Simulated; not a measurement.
Valence configurations of Rf IV (all share [Rn]). Calculated with a radial shooting solver on a logarithmic mesh with Libxc functionals: Dirac Kohn-Sham, PBE, spin-unpolarised, spherical densities, finite nucleus; open shells are shared between the two j in proportion to 2j + 1; Fermi nuclear charge, rms radius 5.95 fm (estimated from 0.836 A^(1/3) + 0.57 fm). Energies are relative to 5f14 7s1; eigenvalues in eV.

valence           E (eV)  e(5f5/2)  e(5f7/2)  e(6d3/2)  e(6d5/2)  e(7p1/2)
5f14 7s1           0.000   -47.152   -44.149         -         -         -
5f14 6d1           1.322   -45.157   -42.159   -26.354   -24.923         -
5f14 7p1           8.343   -48.841   -45.834         -         -   -22.721
5f13.5 7s1.5       9.456   -51.054   -47.989         -         -         -
5f13 7s2          20.352   -55.030   -51.903         -         -         -
5f13 6d1 7s1      20.569   -52.867   -49.747   -29.575   -27.896         -
5f13 6d1 7p1      29.316   -54.528   -51.406   -30.871   -29.143   -23.467
5f13 7s1 7p1      29.388   -56.694   -53.564         -         -   -24.280
5f12.5 6d1 7s1.5  32.355   -56.841   -53.659   -31.219   -29.414         -
5f12 6d2 7s1      45.076   -58.642   -55.405   -31.388   -29.533         -

NIST lists [Rn] 5f14 7s1 as the ground configuration; this level of theory agrees among the configurations tried. The energies are those of spherical spin-averaged densities, not of single terms.

Cost: 10 timed runs behind this took 0.2 to 0.33 s of wall time each (median 0.28 s), on one thread (processor not recorded).
